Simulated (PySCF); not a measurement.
Ions at one geometry of [Hf(OCH3)2]2+

PySCF 2.14.0, RKS PBE0, Hf def2-SVP with ECP60, O def2-SVP, C def2-SVP, H def2-SVP; non-relativistic Hamiltonian with scalar-relativistic core potentials where named; density fitting; no spin-orbit coupling; singlets restricted, open shells unrestricted. The geometry is relaxed for charge +2, singlet, vacuum:

```xyz
11

Hf    0.0000    0.0000   -0.4185
O     1.4519    0.0094    0.6685
C     2.4169    0.0110    1.7446
H     3.3957   -0.2292    1.3086
H     2.4213    1.0158    2.1897
H     2.1118   -0.7430    2.4828
O    -1.4519   -0.0094    0.6685
C    -2.4169   -0.0110    1.7446
H    -3.3957    0.2292    1.3086
H    -2.4213   -1.0158    2.1897
H    -2.1118    0.7430    2.4828
```

Energies count from the relaxed state; an electron taken off or put on is at rest in vacuum. Charges and spins are Mulliken's.

```json
{"state": "charge +2, singlet, vacuum", "energy (eV)": "0.00", "spin squared": "0.00", "charge on Hf1 (e)": "1.75", "spin on Hf1 (e)": "0.00", "dipole about the centre of mass (D)": "0.26"}
{"state": "charge +3, doublet, vacuum", "energy (eV)": "20.36", "spin squared": "0.77", "charge on Hf1 (e)": "1.98", "spin on Hf1 (e)": "-0.13", "dipole about the centre of mass (D)": "5.60"}
```

Task: What does the state charge +1, doublet, vacuum give?

Result: energy (eV) -12.08, spin squared 0.75, charge on Hf1 (e) 1.09, spin on Hf1 (e) 1.08, dipole about the centre of mass (D) 0.00.

With an electron taken off (doublet) the charges change, summed by element, by Hf +0.23 e, O +0.18 e, C +0.08 e, H +0.52 e. The vertical ionisation energy is 20.36 eV, against −ε(HOMO) = 18.38 eV of the relaxed state. The level lies 2.0 eV too high, as is usual for semilocal functionals and global hybrids, which keep a self-interaction error.

With an electron put on (doublet) the charges change, summed by element, by Hf -0.66 e, O -0.12 e, C +0.06 e, H -0.28 e. The vertical electron affinity is 12.08 eV, against −ε(LUMO) = 13.81 eV of the relaxed state.

Open shells may have lower solutions than those found.

No frequency check is given that shows the relaxed geometry to be a minimum, and it was reached by following one of several unstable modes of a saddle point.

Cost: 4 timed runs behind this (inputs of 11 atoms) took 5.1 to 46 s of wall time each, on 2 threads of Arm Neoverse V2. The hosts were shared with other jobs.
